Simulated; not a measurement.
Isoelectronic series with 44 electrons, each ion in its NIST ground configuration. Method: scalar-relativistic Kohn-Sham, r2SCAN, spin-polarised, spherical densities, finite nucleus; open shells are filled with parallel spins first (spin-orbit coupling, left out, can overturn this in heavy ions); meta-GGA in the generalised Kohn-Sham scheme; Fermi nuclear charge, rms radius of each element as measured or else 0.836 A^(1/3) + 0.57 fm; computed with a radial shooting solver on a logarithmic mesh with Libxc functionals. Total energies (hartree) and orbital eigenvalues (eV):

Ru: configuration [Kr] 4d7 5s1; E (hartree) -4531.39370; 4d down -3.4574; 4d up -6.2821; 4p down -46.1301; 4p up -48.7394
Te8+: configuration [Kr] 4d8; E (hartree) -6777.11102; 4d down -157.6728; 4d up -160.5924; 4p down -235.2782; 4p up -238.2673
Nd16+: configuration [Kr] 4d8; E (hartree) -9538.0556; 4d down -440.4715; 4d up -444.5357; 4p down -557.4427; 4p up -561.5567
Er24+: configuration [Kr] 4d8; E (hartree) -12839.4674; 4d down -838.2032; 4d up -843.3750; 4p down -999.5328; 4p up -1004.705
Os32+: configuration [Kr] 4d8; E (hartree) -16716.4905; 4d down -1349.139; 4d up -1355.410; 4p down -1562.185; 4p up -1568.398
Po40+: configuration [Kr] 4d8; E (hartree) -21215.6159; 4d down -1973.366; 4d up -1980.737; 4p down -2248.221; 4p up -2255.479
U48+: configuration [Kr] 4d8; E (hartree) -26398.4029; 4d down -2711.718; 4d up -2720.200; 4p down -3061.687; 4p up -3070.006
Fm56+: configuration [Kr] 4d8; E (hartree) -32351.4590; 4d down -3565.459; 4d up -3575.067; 4p down -4007.628; 4p up -4017.037
Hs64+: configuration [Kr] 4d8; E (hartree) -39193.7148; 4d down -4536.170; 4d up -4546.931; 4p down -5092.104; 4p up -5102.644

Run times: 9 timed runs behind this needed 0.14 to 0.19 s of wall time each (median 0.15 s), on one thread (processor not recorded).
